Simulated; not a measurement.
Cost and result up the ladder for ReCp(CO)2(NHMe2) (C9H12NO2Re) (25 atoms). The state is a singlet with charge 0. Geometry: PBE-D4/def2-SVP.

```xyz
25

Re    0.422    0.561   -0.202
C    -0.836    1.256    1.672
C    -1.376    1.890    0.507
C    -0.315    2.684   -0.078
C     0.851    2.556    0.756
C     0.518    1.679    1.860
H    -1.384    0.576    2.339
H    -2.405    1.809    0.138
H    -0.406    3.331   -0.959
H     1.801    3.086    0.620
H     1.176    1.405    2.693
C     2.262    0.178   -0.475
O     3.429    0.042   -0.599
C     0.111    0.431   -2.073
O    -0.116    0.447   -3.232
N    -0.086   -1.605    0.074
C     0.709   -2.556   -0.733
C    -1.533   -1.865   -0.093
H     0.150   -1.779    1.062
H     1.783   -2.420   -0.514
H     0.547   -2.337   -1.805
H     0.412   -3.609   -0.524
H    -1.787   -2.924    0.140
H    -2.112   -1.194    0.567
H    -1.815   -1.644   -1.139
```

The program on 4 threads of AMD EPYC 7R43 on a shared host. Times are rough, and most runs start from the orbitals of an earlier one. PBE0-D4/def2-TZVP serves as the yardstick here, not as an exact answer. Differences are given only for rows in sets of like size (and for xTB, whose basis is part of the method), since another set adds its own error. Binding counts from free atoms at the same level (Re sextet, C triplet, H doublet, O triplet, N quartet; other spins of the atoms weren't run), without zero-point energy or a counterpoise term.

In the def2 sets Re takes a core potential; there is no spin–orbit coupling. Correlated methods freeze 12 core orbitals; core or outer-core shells of Re are correlated, in sets that lack core-valence functions. The rows differ in basis, and correlated rows in double-zeta sets carry the largest basis error.

Correlated methods converge slowly with the basis, most of all in double-zeta sets.

| level | functions | wall time | binding energy per atom (eV) | difference from PBE0-D4/def2-TZVP (eV) | remarks |
| --- | --- | --- | --- | --- | --- |
| PBE-D4/def2-SVP | 260 | 8 s | 4.93 | – | – |
| PBE0-D4/def2-SVP | 260 | 14 s | 4.78 | – | – |
| MP2/def2-SVP | 260 | 14 s | 4.65 | – | test for broken spin undecided |
| PBE-D4/def2-TZVP (with forces) | 484 | 23 s | 4.88 | 0.15 | – |
| r2SCAN-D4/def2-TZVP | 484 | 29 s | 4.72 | -0.02 | – |
| PBE0-D4/def2-TZVP (with forces) | 484 | 52 s | 4.74 | 0.00 | – |
| B97M-V/def2-TZVP | 484 | 55 s | 4.67 | -0.07 | – |
